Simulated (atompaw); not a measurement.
## Cutoff test, radium (Ra), PAW (atompaw)

Ra (Z = 88), PAW, made with atompaw 4.2.0.5 (PBEsol, scalar-relativistic). Core [Rn], reference 6d0 7s1 7p1. Waves: 7s (bound): rc 3.00 bohr; 7s channel at 4.5 Ry: rc 3.00 bohr; 7p (bound): rc 3.00 bohr; 7p channel at 0.2 Ry: rc 3.00 bohr; 6d (bound, empty): rc 3.00 bohr; 6d channel at 0.85 Ry: rc 3.00 bohr. Local part: bessel scheme, radius 2.60 bohr. Core correction: smooth core density matched at 2.50 bohr. Augmentation charge: gaussian compensation charge, radius 2.65 bohr; PAW radius 3.00 bohr; waves and projectors: custom rrkj gramschmidtortho.

The pseudo-atom Hamiltonian at the reference potential is diagonalised in spherical Bessel functions j_l(qr) that vanish at 20 bohr, with q² up to the cutoff. All-electron valence levels (Ry): 7s -0.2968, 7p -0.1187, 6d -0.1629.

Task: How do the lowest levels (Ry) of each channel move with the cutoff, and are there ghosts?

Result:

```csv
cutoff (Ry),s #1,s #2,s #3,p #1,p #2,p #3,d #1,f #1,f #2,Σ f·Δε (mRy)
8,-4.0659,-0.2919,-0.0238,-1.3292,-0.1138,0.0308,-0.1615,0.0599,0.1561,9.7
10,-4.2185,-0.2961,-0.0246,-1.3323,-0.1166,0.0296,-0.1627,0.0599,0.1561,2.8
12,-4.2602,-0.2967,-0.0247,-1.3328,-0.1181,0.0288,-0.1629,0.0599,0.1561,0.6
15,-4.2685,-0.2967,-0.0247,-1.3328,-0.1186,0.0286,-0.1629,0.0599,0.1561,0.2
18,-4.2697,-0.2968,-0.0247,-1.3328,-0.1186,0.0286,-0.1629,0.0599,0.1561,0.1
400,-4.2697,-0.2968,-0.0248,-1.3328,-0.1186,0.0286,-0.1629,0.0599,0.1561,0.0
```

Result: ghost states, extra bound levels that the all-electron valence spectrum of the same l lacks: s at -58.1 eV, p at -18.1 eV (a true bound ghost makes a file unfit for plane-wave use); 10 mRy is reached at 8 Ry and 1 mRy at 12 Ry.

Time and hardware: the atompaw run behind this took 22 s of wall time on one thread (processor not recorded).
